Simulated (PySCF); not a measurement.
The aim was a calculation of H₄Ge, charge -1, doublet, at the geometry of the source list (a state made from the parent by changing its charge; the spin is typed, not shown lowest) (with the correct input its highest filled SCF level lies above zero, so its values depend strongly on the basis, on diffuse functions most of all) with PBE0/cc-pVDZ run with PySCF.

Here is a job for PySCF.
```python
from pyscf import gto, scf, dft

mol = gto.M(
    atom='''
Ge   -0.00010000    0.00050000    0.00380000
H    -0.61730000   -0.84450000   -1.04740000
H     0.54370000   -0.86430000    1.07870000
H    -1.02370000    0.91470000    0.56500000
H     1.09740000    0.79370000   -0.60010000
''',
    basis='cc-pvdz',
    charge=-1,
    spin=1,
    verbose=4,
)

mf = dft.UKS(mol)
mf.xc = '0.25*HF + 0.75*PBE + PBE'
mf.kernel()
```

It wrote (shortened):

```
PySCF version 2.14.0

[INPUT] verbose = 4
[INPUT] num. atoms = 5
[INPUT] num. electrons = 37
[INPUT] charge = -1
[INPUT] spin (= nelec alpha-beta = 2S) = 1
[INPUT] symmetry False subgroup None
[INPUT] Mole.unit = angstrom
[INPUT] Symbol           X                Y                Z      unit          X                Y                Z       unit  Magmom
[INPUT]  1 Ge    -0.000100000000   0.000500000000   0.003800000000 AA   -0.000188972612   0.000944863062   0.007180959273 Bohr   0.0
[INPUT]  2 H     -0.617300000000  -0.844500000000  -1.047400000000 AA   -1.166527936694  -1.595873712195  -1.979299142869 Bohr   0.0
[INPUT]  3 H      0.543700000000  -0.864300000000   1.078700000000 AA    1.027444093926  -1.633290289462   2.038447570568 Bohr   0.0
[INPUT]  4 H     -1.023700000000   0.914700000000   0.565000000000 AA   -1.934512633717   1.728532486140   1.067695260379 Bohr   0.0
[INPUT]  5 H      1.097400000000   0.793700000000  -0.600100000000 AA    2.073785449098   1.499875625067  -1.134024647351 Bohr   0.0

nuclear repulsion = 46.9887458596829
number of shells = 18
number of NR pGTOs = 105
number of NR cGTOs = 47
basis = cc-pvdz
ecp = {}

******** <class 'pyscf.dft.uks.UKS'> ********
method = UKS
initial guess = minao
damping factor = 0
level_shift factor = 0
DIIS = <class 'pyscf.scf.diis.CDIIS'>
diis_start_cycle = 1
diis_space = 8
diis_damp = 0
SCF conv_tol = 1e-09
SCF conv_tol_grad = None
SCF max_cycles = 50
direct_scf = True
direct_scf_tol = 1e-13
number electrons alpha = 19  beta = 18
XC library pyscf.dft.libxc version 7.1.2
    S. Lehtola, C. Steigemann, M. J. T. Oliveira, and M. A. L. Marques,  SoftwareX 7, 1–5 (2018)
XC functionals = 0.25*HF + 0.75*PBE + PBE
    J. P. Perdew, K. Burke, and M. Ernzerhof,  Phys. Rev. Lett. 77, 3865 (1996)
    J. P. Perdew, K. Burke, and M. Ernzerhof,  Phys. Rev. Lett. 78, 1396 (1997)
    J. P. Perdew, K. Burke, and M. Ernzerhof,  Phys. Rev. Lett. 77, 3865 (1996)
    J. P. Perdew, K. Burke, and M. Ernzerhof,  Phys. Rev. Lett. 78, 1396 (1997)
radial grids:
    Treutler-Ahlrichs [JCP 102, 346 (1995); DOI:10.1063/1.469408] (M4) radial grids

becke partition: Becke, JCP 88, 2547 (1988); DOI:10.1063/1.454033
pruning grids: <function nwchem_prune>
grids dens level: 3
symmetrized grids: False
atomic radii adjust function: <function treutler_atomic_radii_adjust>
small_rho_cutoff = 0
Set gradient conv threshold to 3.16228e-05
tot grids = 59872
init E= -2158.11518523241

cycle= 1 E= -2159.50926723262  delta_E= -1.39  |g|= 0.271  |ddm|= 2.94
cycle= 2 E= -2159.56685699207  delta_E= -0.0576  |g|= 0.0915  |ddm|=  3.4
cycle= 3 E= -2159.57258462208  delta_E= -0.00573  |g|= 0.0129  |ddm|= 0.63
cycle= 4 E= -2159.57286957527  delta_E= -0.000285  |g|= 0.00444  |ddm|= 0.0872
cycle= 5 E= -2159.57292162422  delta_E= -5.2e-05  |g|= 0.00204  |ddm|= 0.0305
cycle= 6 E= -2159.57293189127  delta_E= -1.03e-05  |g|= 0.000893  |ddm|= 0.011
cycle= 7 E= -2159.57293525425  delta_E= -3.36e-06  |g|= 0.000387  |ddm|= 0.016
cycle= 8 E= -2159.57293593104  delta_E= -6.77e-07  |g|= 0.000278  |ddm|= 0.00788
cycle= 9 E= -2159.57293669068  delta_E= -7.6e-07  |g|= 0.000189  |ddm|= 0.0126
cycle= 10 E= -2159.57293732127  delta_E= -6.31e-07  |g|= 2.65e-05  |ddm|= 0.0242
cycle= 11 E= -2159.57293732787  delta_E= -6.6e-09  |g|= 2.23e-05  |ddm|= 0.00162
cycle= 12 E= -2159.57293733032  delta_E= -2.45e-09  |g|= 1.87e-05  |ddm|= 0.00042
cycle= 13 E= -2159.57293733722  delta_E= -6.9e-09  |g|= 1.22e-05  |ddm|= 0.00168
cycle= 14 E= -2159.57293733978  delta_E= -2.56e-09  |g|= 2.14e-06  |ddm|= 0.00167
cycle= 15 E= -2159.57293733982  delta_E= -3.82e-11  |g|= 1.52e-06  |ddm|= 0.000152
Extra cycle  E= -2159.57293733982  delta_E= 4.55e-12  |g|= 1.22e-06  |ddm|= 2.48e-05
converged SCF energy = -2159.57293733982  <S^2> = 0.77271725  2S+1 = 2.0225897
```

Task: Why isn't this the intended calculation, and what should change?

Result: The text has no comma between exchange and correlation. The run ends without an error, but with the wrong result: -2159.57294 Eh against -2078.95001 Eh for the correct input (-80.62 Eh). Signs: functional in use 0.25*HF + 0.75*PBE + PBE in place of pbe0; <S^2> 0.77 in place of 0.75. Mend: '0.25*HF + 0.75*PBE, PBE'.
```diff
 mf = dft.UKS(mol)
-mf.xc = '0.25*HF + 0.75*PBE + PBE'
+mf.xc = 'pbe0'
 mf.kernel()
```
